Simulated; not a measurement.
Basis sets compared for In(H2S)Et3 (C6H17InS). Charge 0, multiplicity 1. Geometry r2SCAN-D4/def2-SVP. The program on 4 threads of Arm Neoverse V2 on a shared host; times are rough, and most runs start from earlier orbitals.

```xyz
25

In   -0.249   -0.128    0.112
S     1.045    2.199   -1.093
H     0.422    3.059   -0.255
H     2.123    2.104   -0.281
C     0.937    0.054    1.967
C     0.539   -0.942    3.058
H     0.827    1.089    2.340
H     2.005   -0.072    1.709
H     1.143   -0.830    3.977
H    -0.517   -0.825    3.357
H     0.662   -1.988    2.726
C     0.455   -1.507   -1.451
C     1.968   -1.463   -1.668
H    -0.082   -1.273   -2.388
H     0.139   -2.528   -1.168
H     2.309   -2.174   -2.443
H     2.309   -0.463   -1.993
H     2.525   -1.704   -0.745
C    -2.255    0.774   -0.003
C    -2.679    1.152   -1.421
H    -2.281    1.653    0.666
H    -2.971    0.052    0.431
H    -3.690    1.600   -1.460
H    -1.993    1.886   -1.880
H    -2.691    0.277   -2.093
```

In the def2 sets In takes a core potential; there is no spin–orbit coupling.

Binding counts from free atoms (In doublet, S triplet, H doublet, C triplet) in the same basis, without a counterpoise term.

```
           level  functions  energy (Eh)  HOMO (eV)  LUMO (eV)  binding per atom (eV)  wall time
 PBE-D4/def2-SVP        213    -826.3595      -4.94      -0.94                   3.77      3.5 s
PBE0-D4/def2-SVP        213    -826.4503      -6.10       0.06                   3.74        6 s
```

(1) Estimate the rows for PBE-D4/def2-TZVP, PBE0-D4/def2-TZVP (with forces).

## Answers

(1) 
| level | functions | energy (Eh) | HOMO (eV) | LUMO (eV) | binding per atom (eV) | wall time |
| --- | --- | --- | --- | --- | --- | --- |
| PBE-D4/def2-TZVP | 375 | -826.7701 | -5.05 | -1.35 | 3.75 | 6.5 s |
| PBE0-D4/def2-TZVP (with forces) | 375 | -826.8489 | -6.16 | -0.35 | 3.71 | 20 s |
